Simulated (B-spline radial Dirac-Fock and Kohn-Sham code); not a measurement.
# Form factor and incoherent scattering function of Re³⁺

System: the Re³⁺ ion, configuration 1s2 2s2 2p6 3s2 3p6 3d10 4s2 4p6 4d10 4f14 5s2 5p6 5d4, inside a Watson sphere of charge -3 and radius 2.7 Å (a model of the Madelung potential; inside it an electron's potential energy is raised by 16.0 eV).

The run's input, task.json:

```json
{"items": [{
  "Z": 75,
  "q": 3,
  "cfg": [[1, 0, 2], [2, 0, 2], [2, 1, 6], [3, 0, 2], [3, 1, 6], [3, 2, 10], [4, 0, 2], [4, 1, 6], [4, 2, 10], [4, 3, 14], [5, 0, 2], [5, 1, 6], [5, 2, 4]],
  "A": 187,
  "rrms": 5.3698,
  "watson": [-3, 2.7],
  "do": ["scatter"],
  "s": [0.0, 0.05, 0.1, 0.15, 0.2, 0.25, 0.3, 0.35, 0.4, 0.45, 0.5, 0.6, 0.7, 0.8, 0.9, 1.0, 1.1, 1.2, 1.4, 1.6, 1.8, 2.0, 2.5, 3.0, 3.5, 4.0, 5.0, 6.0],
  "pz": [0, 0.1, 0.14, 0.19, 0.27, 0.38, 0.53, 0.73, 1.0, 1.4, 2.0, 2.8, 3.9, 5.4, 7.5, 10.0, 15.0, 20.0, 28.0, 40.0, 55.0],
  "hv_scatter": [1000, 2000, 8047.8, 30000, 100000, 200000, 500000, 1000000]
}]}
```

Launch: `python xray_run.py task.json out`

Model: Dirac-Fock densities. Program: an atomic code on a B-spline grid. f₀ is the Fourier transform of the spherical electron density, S the Waller-Hartree incoherent function, and s = sin θ/λ.

```csv
s (Å⁻¹),f₀,S
0,72.000,0.000
0.05,71.339,0.695
0.1,69.476,2.508
0.15,66.711,4.877
0.2,63.410,7.354
0.25,59.897,9.755
0.3,56.402,12.057
0.35,53.061,14.275
0.4,49.937,16.411
0.45,47.047,18.450
0.5,44.383,20.376
0.6,39.653,23.844
0.7,35.569,26.835
0.8,31.998,29.475
0.9,28.870,31.881
1,26.150,34.113
1.1,23.820,36.201
1.2,21.853,38.164
1.4,18.860,41.778
1.6,16.799,45.014
1.8,15.292,47.854
2,14.056,50.283
2.5,11.319,54.818
3,8.910,57.920
3.5,7.101,60.239
4,5.927,62.069
5,4.713,64.763
6,3.967,66.611
```

f₀ starts at the number of electrons, 72, and has fallen to half at s ≈ 0.69 Å⁻¹. The sum of ⟨r²⟩ over the electrons is 36.42 bohr².

Values without a named source are computed, but for edge energies of neutral atoms, which are taken from tables.
